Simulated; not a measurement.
Calculated with an electronic-structure code (gas phase, PBE0-D4/def2-TZVP geometries, no zero-point term in ΔE). CCSD(T)/CBS is the MP2 limit (def2-TZVPP, def2-QZVPP) plus CCSD(T) − MP2 in def2-TZVPP, frozen cores. This one scheme is used for every species. Double bonds are as drawn, so ΔE can hold a change between cis and trans. Functionals use def2-TZVPP. For Ge outer-core shells are correlated without core-valence functions, which leaves a few kJ/mol of doubt a bond. Scalar relativity is left out up to krypton. Each species was taken in one conformer, which may not be the lowest.

Consider the substitution at a C–Ge bond: `F/C=[CH]\[GeH2][F]` + H–F → `F/C=C/F` + `[F][GeH3]`.

`F/C=[CH]\[GeH2][F]`:

Z-matrix (Å, degrees):
```
Ge
F 1 1.745
C 1 1.929 2 104.0
H 1 1.534 2 106.1 3 -120.0
H 1 1.534 2 106.1 3 120.0
C 3 1.318 1 123.1 2 179.7
H 3 1.084 1 119.1 2 -0.3
F 6 1.341 3 121.4 1 -0.0
H 6 1.085 3 127.1 1 -180.0
```

H–F:

Z-matrix (Å, degrees):
```
F
H 1 0.920
```

`F/C=C/F`:

```xyz
6

F    -1.322    0.061   -1.165
C    -0.233   -0.348   -0.510
C     0.233    0.348    0.510
F     1.322   -0.061    1.165
H     0.204   -1.264   -0.887
H    -0.204    1.264    0.887
```

`[F][GeH3]`:

Cartesian coordinates in Å:
```
F -1.515 0.381 0.535
Ge 0.083 -0.021 -0.029
H -0.011 -0.110 -1.557
H 1.001 1.116 0.436
H 0.441 -1.365 0.615
```

CCSD(T)/CBS gives +110.2 kJ/mol.

(1) Another level gave +103.6 kJ/mol. Which?
A. MP2/def2-TZVPP
B. CCSD/def2-TZVPP
C. ωB97M-V/def2-TZVPP
D. PBE-D4/def2-TZVPP

Largest T1 diagnostic among the species: 0.012.

Results:

(1) B. CCSD/def2-TZVPP 103.6, PBE-D4 89.9, MP2/def2-TZVPP 119.7, ωB97M-V 94.4 kJ/mol.

From PBE to PBE0 (25 % exact exchange), in def2-TZVPP and without D4, ΔE moves by +5.8 kJ/mol. The D4 term adds +8.2 kJ/mol with B3LYP and +4.5 kJ/mol with PBE0; it sums over pairs of atoms, weighted by their polarisabilities, and B3LYP, whose exchange is more repulsive, gets the larger term.

B3LYP here is the variant with VWN-RPA as its local correlation; programs differ in this.

CCSD(T)/CBS has its own doubt, a few kJ/mol and more with outer-core shells, so smaller differences from it don't rank the levels.

Wall times of runs on species here (2 to 9 atoms): CCSD(T)/def2-QZVPP single point, 0.75 s on 2 threads; PBE0-D4/def2-TZVPP single point (4 runs), 0.15 to 3.3 s each on 2 to 4 threads; B97M-V/def2-TZVPP single point (3 runs), 0.45 to 6 s each on 2 to 4 threads; PBE0-D4/def2-TZVP relaxation (4 runs), 0.76 s to 3.6 min each on 2 to 4 threads; MP2/def2-QZVPP single point (3 runs), 4.3 to 25 s each on 2 to 4 threads; PBE0-D4/def2-TZVP vibrational analysis (3 runs), 1.2 to 36 s each on 2 to 4 threads. They ran on Arm Neoverse V1 or Intel Xeon Platinum 8488C (where recorded). Some hosts were shared, so the times are rough. The program was a development build.
